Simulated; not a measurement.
Several starts with the same atoms were relaxed. TiH(OH)3. Multiplicity 1 throughout.

Level of theory: PBE/def2-TZVP, restricted.

```json
[
 {"": "A", "start": "square planar, trans H/O, O/O", "first stationary point": "minimum", "final structure": "same bonds, four-coordinate with largest angles of 118° and 115°; against D: sorted bond angles differing by up to 18°; H–O–Ti–O torsions 17/23/32/155/157/168° against 9/144°", "point group": "C1", "ΔE (kcal/mol)": "1.3"},
 {"": "B", "start": "tetrahedral", "first stationary point": "first-order saddle (Cs; four-coordinate with largest angles of 117° and 117°; against the end: sorted bond angles differing by up to 27°)", "final structure": "same bonds, four-coordinate with largest angles of 118° and 115°; against D: sorted bond angles differing by up to 18°; H–O–Ti–O torsions 17/23/32/154/158/168° against 9/144°", "point group": "C1", "ΔE (kcal/mol)": "1.3"},
 {"": "C", "start": "square pyramidal with the centre at the apex", "first stationary point": "minimum", "final structure": "same bonds, four-coordinate with largest angles of 118° and 115°; against D: sorted bond angles differing by up to 18°; H–O–Ti–O torsions 16/24/32/154/159/168° against 9/144°", "point group": "C1", "ΔE (kcal/mol)": "1.3"},
 {"": "D", "start": "seesaw, trans H/O", "first stationary point": "minimum", "final structure": "same bonds, four-coordinate with largest angles of 114° and 114°", "point group": "C3", "ΔE (kcal/mol)": "0.0"},
 {"": "E", "start": "square planar, trans H/O, O/O", "first stationary point": "minimum", "final structure": "same bonds, four-coordinate with largest angles of 118° and 115°; against D: sorted bond angles differing by up to 18°; H–O–Ti–O torsions 17/23/32/154/157/168° against 9/144°", "point group": "C1", "ΔE (kcal/mol)": "1.3"},
 {"": "F", "start": "trigonal monopyramidal, O at the apex", "first stationary point": "minimum", "final structure": "same bonds, four-coordinate with largest angles of 114° and 114°", "point group": "C3", "ΔE (kcal/mol)": "0.0"},
 {"": "G", "start": "square pyramidal with the centre at the apex", "first stationary point": "minimum", "final structure": "same bonds, four-coordinate with largest angles of 118° and 115°; against D: sorted bond angles differing by up to 18°; H–O–Ti–O torsions 17/23/32/155/158/168° against 9/144°", "point group": "C1", "ΔE (kcal/mol)": "1.3"}
]
```

A symmetric start tends to keep its symmetry and may stop on a saddle point; such points were followed down their imaginary modes. ΔE is the electronic energy of the final structure above the lowest one found. Bonds are judged by distance (1.2 times the sum of covalent radii, 1.32 for bridging hydrogen, 1.5 where pieces are held stiffly; atoms across a flat four-ring of two O, N, S or halogen bridges, and doubly bridged s-block atoms, are not joined). A few starts can't show that the lowest structure is among them.
